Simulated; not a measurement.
`OC1([SiH3])CC1` + `[SiH3][NH][GeH3]` → `[SiH3][SiH2][NH][GeH3]` + `OC1CC1`  (formal exchange of groups at the Si–C bond)

Computed with an electronic-structure code on PBE0-D4/def2-TZVP structures; ΔE is electronic, products minus reactants. CCSD(T)/CBS is the MP2 limit (def2-TZVPP, def2-QZVPP) plus CCSD(T) − MP2 in def2-TZVPP, frozen cores. DFT in def2-TZVPP. B3LYP here is the variant with VWN-RPA as its local correlation; programs differ in this. For Ge outer-core shells are correlated without core-valence functions, which leaves a few kJ/mol of doubt a bond. Scalar relativity is left out up to krypton. Each species was taken in one conformer, which may not be the lowest.

```json
{"level": "B3LYP-D4", "ΔE (kcal/mol)": "-1.9", "difference from CCSD(T)/CBS": "-0.7"}
{"level": "B2PLYP", "ΔE (kcal/mol)": "-1.4", "difference from CCSD(T)/CBS": "-0.2"}
{"level": "r2SCAN", "ΔE (kcal/mol)": "-2.6", "difference from CCSD(T)/CBS": "-1.4"}
{"level": "HF/def2-TZVPP", "ΔE (kcal/mol)": "-1.4", "difference from CCSD(T)/CBS": "-0.2"}
{"level": "MP2/def2-TZVPP", "ΔE (kcal/mol)": "0.3", "difference from CCSD(T)/CBS": "1.5"}
{"level": "CCSD/def2-TZVPP", "ΔE (kcal/mol)": "-1.6", "difference from CCSD(T)/CBS": "-0.4"}
{"level": "CCSD(T)/def2-TZVPP", "ΔE (kcal/mol)": "-1.4", "difference from CCSD(T)/CBS": "-0.2"}
{"level": "MP2/def2-QZVPP", "ΔE (kcal/mol)": "0.5", "difference from CCSD(T)/CBS": "1.7"}
{"level": "MP2/CBS(def2)", "ΔE (kcal/mol)": "0.5", "difference from CCSD(T)/CBS": "1.7"}
{"level": "CCSD/CBS(def2)", "ΔE (kcal/mol)": "-1.4", "difference from CCSD(T)/CBS": "-0.2"}
{"level": "CCSD(T)/CBS", "ΔE (kcal/mol)": "-1.2", "difference from CCSD(T)/CBS": "0"}
```

Largest T1 diagnostic among the species: 0.012.

CCSD(T)/CBS has its own doubt, a few kJ/mol and more with outer-core shells, so smaller differences from it don't rank the levels.

Wall-clock times of runs on species here (10 to 13 atoms): PBE0-D4/def2-TZVPP single point (4 runs), 1.1 to 3.5 s each; B3LYP-D4/def2-TZVPP single point (4 runs), 2.5 to 5.5 s each; MP2/def2-QZVPP single point (4 runs), 9.5 to 26 s each; PBE0-D4/def2-TZVP relaxation (4 runs), 9.5 to 37 s each; PBE0-D4/def2-TZVP vibrational analysis (3 runs), 50 s to 2.2 min each; CCSD(T)/def2-TZVPP single point (4 runs), 28 s to 1.8 min each. They ran on 2 to 4 threads of AMD EPYC 9R45 or Intel Xeon Platinum 8488C (where recorded). Some hosts were shared, and the program was a development build.
